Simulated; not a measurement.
**Nudged elastic band run: CH₄AlNO**

input.yaml

```yaml
crystal:
  periodic: [false, false, false]
  atoms:
    - { symbol: "N", position_ang: [-1.243453, 1.453712, 0.328107] }
    - { symbol: C, position_ang: [0.022094, 1.310568, 0.151261] }
    - { symbol: Al, position_ang: [0.818378, -0.474038, -0.159332] }
    - { symbol: O, position_ang: [-0.437904, -1.627443, -0.135715] }
    - { symbol: H, position_ang: [-1.710432, 0.533687, 0.279106] }
    - { symbol: H, position_ang: [0.605488, 2.255963, 0.18856] }
    - { symbol: H, position_ang: [2.335318, -0.873575, -0.39834] }
    - { symbol: H, position_ang: [-0.389489, -2.578874, -0.253646] }
basis:
  gaussian: { orbitals: def2-SVP }
hamiltonian:
  xc: r2scan
  dispersion: d4
neb:
  order_check: false
  images: 5
  f_tol: 0.05
  max_iterations: 60
  final_atoms:
    - { symbol: "N", position_ang: [-0.0850482, 2.166133, 0.27190681] }
    - { symbol: C, position_ang: [-0.67160665, 1.02328178, 0.19909177] }
    - { symbol: Al, position_ang: [0.32812809, -0.65019492, -0.11702487] }
    - { symbol: O, position_ang: [-0.49549261, -2.13538376, -0.20036242] }
    - { symbol: H, position_ang: [0.93571889, 2.05639198, 0.14448588] }
    - { symbol: H, position_ang: [-1.77372934, 1.06431706, 0.33028847] }
    - { symbol: H, position_ang: [1.90268325, -0.50883332, -0.28109231] }
    - { symbol: H, position_ang: [-0.14065343, -3.01571182, -0.34729234] }
  initial_path:
    images:
      - { positions_ang: [[-1.243453, 1.453712, 0.328107], [0.022094, 1.310568, 0.151261], [0.818378, -0.474038, -0.159332], [-0.437904, -1.627443, -0.135715], [-1.710432, 0.533687, 0.279106], [0.605488, 2.255963, 0.18856], [2.335318, -0.873575, -0.39834], [-0.389489, -2.578874, -0.253646]] }
      - { positions_ang: [[-1.16054723, 1.54957132, 0.44674173], [-0.04216215, 1.28215639, 0.05945022], [0.77344872, -0.51933951, -0.11054321], [-0.2936459, -1.72640854, -0.3272658], [-1.55489893, 0.73791961, 0.67949811], [0.42997607, 2.13255172, -0.19648567], [2.22667485, -0.83195576, -0.01708141], [-0.37884542, -2.62449523, -0.53431296]] }
      - { positions_ang: [[-1.07764146, 1.64543064, 0.56537646], [-0.1064183, 1.25374479, -0.03236056], [0.72851944, -0.56464103, -0.06175442], [-0.14938779, -1.82537408, -0.51881661], [-1.39936587, 0.94215222, 1.07989022], [0.25446414, 2.00914043, -0.58153134], [2.11803169, -0.79033651, 0.36417718], [-0.36820184, -2.67011645, -0.81497993]] }
      - { positions_ang: [[-0.99473569, 1.74128996, 0.68401119], [-0.17067446, 1.22533318, -0.12417134], [0.68359016, -0.60994254, -0.01296563], [-0.00512969, -1.92433962, -0.71036741], [-1.2438328, 1.14638483, 1.48028233], [0.07895221, 1.88572915, -0.96657701], [2.00938854, -0.74871727, 0.74543577], [-0.35755827, -2.71573768, -1.09564689]] }
      - { positions_ang: [[-0.69150652, 1.8829043, 0.54664307], [-0.33765186, 1.15798271, -0.01641697], [0.5651028, -0.62336, -0.04765204], [-0.168584, -1.99468767, -0.54036575], [-0.51731557, 1.44972055, 1.03501685], [-0.53860831, 1.61192512, -0.53428852], [1.97382011, -0.66875595, 0.40325974], [-0.28525665, -2.81572906, -0.84619537]] }
      - { positions_ang: [[-0.38827736, 2.02451865, 0.40927494], [-0.50462926, 1.09063225, 0.0913374], [0.44661545, -0.63677746, -0.08233846], [-0.33203831, -2.06503572, -0.37036409], [0.20920166, 1.75305627, 0.58975136], [-1.15616882, 1.33812109, -0.10200002], [1.93825168, -0.58879463, 0.06108372], [-0.21295504, -2.91572044, -0.59674386]] }
      - { positions_ang: [[-0.0850482, 2.166133, 0.27190681], [-0.67160665, 1.02328178, 0.19909177], [0.32812809, -0.65019492, -0.11702487], [-0.49549261, -2.13538376, -0.20036242], [0.93571889, 2.05639198, 0.14448588], [-1.77372934, 1.06431706, 0.33028847], [1.90268325, -0.50883332, -0.28109231], [-0.14065343, -3.01571182, -0.34729234]] }
```

Run as:

```bash
$ dft run input.yaml --threads 2 --pin off --max-ram 3072MiB --backend cpu --events-out ev --progress --plain --runs-dir out
```

Output, in part (warnings, iteration lines, the closing report on the highest movable image, with atoms numbered from 0):

```
NEB end point (image 0): max|allowed force component| = 1.216e-2 eV/Å (the criterion of neb.relax_end_points is 1.000e-2)
NEB end point (image 6): max|allowed force component| = 1.015e-2 eV/Å (the criterion of neb.relax_end_points is 1.000e-2)
NEB iter   1: max|band force component| = 6.959e1 eV/Å  barrier→ = 23.7544 eV  barrier← = 23.7301 eV  Δτ_max = 0.1970 Å  (191 SCF iters)
NEB iter   2: max|band force component| = 1.310e1 eV/Å  barrier→ = 5.8788 eV  barrier← = 5.8545 eV  Δτ_max = 0.1967 Å  (157 SCF iters)
NEB iter   3: max|band force component| = 8.162e0 eV/Å  barrier→ = 3.4691 eV  barrier← = 3.4448 eV  Δτ_max = 0.1970 Å  (156 SCF iters)
NEB iter   4: max|band force component| = 3.473e0 eV/Å  barrier→ = 1.1345 eV  barrier← = 1.1102 eV  Δτ_max = 0.1951 Å  (177 SCF iters)
NEB iter   5: max|band force component| = 2.030e0 eV/Å  barrier→ = 0.2706 eV  barrier← = 0.2463 eV  Δτ_max = 0.0585 Å  (167 SCF iters)
NEB iter   6: max|band force component| = 9.006e-1 eV/Å  barrier→ = 0.2456 eV  barrier← = 0.2213 eV  Δτ_max = 0.0388 Å  (147 SCF iters)
NEB iter   7: max|band force component| = 4.152e-1 eV/Å  barrier→ = 0.2454 eV  barrier← = 0.2212 eV  CI = image 3  Δτ_max = 0.0808 Å  (155 SCF iters)
NEB iter   8: max|band force component| = 5.354e-1 eV/Å  barrier→ = 0.2457 eV  barrier← = 0.2214 eV  CI = image 3  Δτ_max = 0.0396 Å  (148 SCF iters)
NEB iter   9: max|band force component| = 3.695e-1 eV/Å  barrier→ = 0.2456 eV  barrier← = 0.2214 eV  CI = image 3  Δτ_max = 0.0399 Å  (154 SCF iters)
NEB iter  10: max|band force component| = 1.335e-1 eV/Å  barrier→ = 0.2455 eV  barrier← = 0.2213 eV  CI = image 3  Δτ_max = 0.0800 Å  (154 SCF iters)
NEB iter  11: max|band force component| = 1.677e-1 eV/Å  barrier→ = 0.2451 eV  barrier← = 0.2209 eV  CI = image 3  Δτ_max = 0.0398 Å  (148 SCF iters)
NEB iter  12: max|band force component| = 1.728e-1 eV/Å  barrier→ = 0.2442 eV  barrier← = 0.2200 eV  CI = image 3  Δτ_max = 0.0199 Å  (153 SCF iters)
NEB iter  13: max|band force component| = 1.219e-1 eV/Å  barrier→ = 0.2426 eV  barrier← = 0.2183 eV  CI = image 3  Δτ_max = 0.0199 Å  (154 SCF iters)
NEB iter  14: max|band force component| = 8.781e-2 eV/Å  barrier→ = 0.2403 eV  barrier← = 0.2161 eV  CI = image 3  Δτ_max = 0.0199 Å  (155 SCF iters)
NEB iter  15: max|band force component| = 1.083e-1 eV/Å  barrier→ = 0.2366 eV  barrier← = 0.2123 eV  CI = image 3  Δτ_max = 0.0291 Å  (156 SCF iters)
NEB iter  16: max|band force component| = 1.394e-1 eV/Å  barrier→ = 0.2310 eV  barrier← = 0.2068 eV  CI = image 3  Δτ_max = 0.0293 Å  (155 SCF iters)
NEB iter  17: max|band force component| = 1.659e-1 eV/Å  barrier→ = 0.2236 eV  barrier← = 0.1994 eV  CI = image 3  Δτ_max = 0.0339 Å  (145 SCF iters)
NEB iter  18: max|band force component| = 1.912e-1 eV/Å  barrier→ = 0.2146 eV  barrier← = 0.1903 eV  CI = image 3  Δτ_max = 0.0399 Å  (147 SCF iters)
NEB iter  19: max|band force component| = 2.079e-1 eV/Å  barrier→ = 0.2034 eV  barrier← = 0.1792 eV  CI = image 3  Δτ_max = 0.0538 Å  (139 SCF iters)
NEB iter  20: max|band force component| = 2.051e-1 eV/Å  barrier→ = 0.1893 eV  barrier← = 0.1651 eV  CI = image 3  Δτ_max = 0.0635 Å  (145 SCF iters)
NEB iter  21: max|band force component| = 1.634e-1 eV/Å  barrier→ = 0.1770 eV  barrier← = 0.1528 eV  CI = image 3  Δτ_max = 0.0807 Å  (156 SCF iters)
NEB iter  22: max|band force component| = 4.194e-1 eV/Å  barrier→ = 0.1700 eV  barrier← = 0.1457 eV  CI = image 3  Δτ_max = 0.0398 Å  (144 SCF iters)
NEB iter  23: max|band force component| = 7.566e-2 eV/Å  barrier→ = 0.1659 eV  barrier← = 0.1417 eV  CI = image 3  Δτ_max = 0.0647 Å  (152 SCF iters)
NEB iter  24: max|band force component| = 9.248e-2 eV/Å  barrier→ = 0.1643 eV  barrier← = 0.1400 eV  CI = image 3  Δτ_max = 0.0247 Å  (148 SCF iters)
NEB iter  25: max|band force component| = 1.584e-2 eV/Å  barrier→ = 0.1640 eV  barrier← = 0.1397 eV  CI = image 3  Δτ_max = 0.0000 Å  (277 SCF iters)
Total energy: -11227.33756132 eV, -412.5970452159 hartree
Atom 0 at    -1.002960     1.742813     0.696825 Å, force     0.002706     0.002685     0.003986 eV/Å
Atom 1 at    -0.161534     1.249426    -0.143027 Å, force    -0.005901    -0.005845    -0.007280 eV/Å
Atom 2 at     0.638318    -0.566921    -0.069794 Å, force     0.006238     0.006824     0.005023 eV/Å
Atom 3 at    -0.258958    -1.798207    -0.831583 Å, force    -0.012163     0.009523    -0.005232 eV/Å
Atom 4 at    -1.231531     1.062687     1.438857 Å, force    -0.000067     0.000236    -0.001746 eV/Å
Atom 5 at     0.109072     1.957380    -0.958579 Å, force     0.001542    -0.000699     0.003337 eV/Å
Atom 6 at     1.970903    -0.908746     0.725024 Å, force    -0.001585    -0.002845    -0.001161 eV/Å
Atom 7 at    -0.063310    -2.738432    -0.857723 Å, force     0.009229    -0.009877     0.003073 eV/Å
Dipole moment:     0.288248    -0.534404    -0.017312 e Å
```

The forces met the threshold. A vibrational analysis at the climbing image gives one clearly imaginary mode, 108i cm⁻¹: a first-order saddle point.

Final band (atoms are numbered from 1 in the order of the input):

```json
{"image": "0", "path coordinate (Å)": "0.00", "energy (kcal/mol)": "0.0", "dihedral N1–C2–Al3–O4 (°)": "0"}
{"image": "1", "path coordinate (Å)": "0.86", "energy (kcal/mol)": "1.2", "dihedral N1–C2–Al3–O4 (°)": "28"}
{"image": "2", "path coordinate (Å)": "1.73", "energy (kcal/mol)": "3.0", "dihedral N1–C2–Al3–O4 (°)": "58"}
{"image": "3", "path coordinate (Å)": "2.59", "energy (kcal/mol)": "3.8", "dihedral N1–C2–Al3–O4 (°)": "88"}
{"image": "4", "path coordinate (Å)": "3.46", "energy (kcal/mol)": "3.0", "dihedral N1–C2–Al3–O4 (°)": "116"}
{"image": "5", "path coordinate (Å)": "4.33", "energy (kcal/mol)": "1.4", "dihedral N1–C2–Al3–O4 (°)": "146"}
{"image": "6", "path coordinate (Å)": "5.20", "energy (kcal/mol)": "0.6", "dihedral N1–C2–Al3–O4 (°)": "180"}
```

The run took 4.7 min on 2 threads of Arm Neoverse V1 (shared host), peak memory 0.16 GiB.
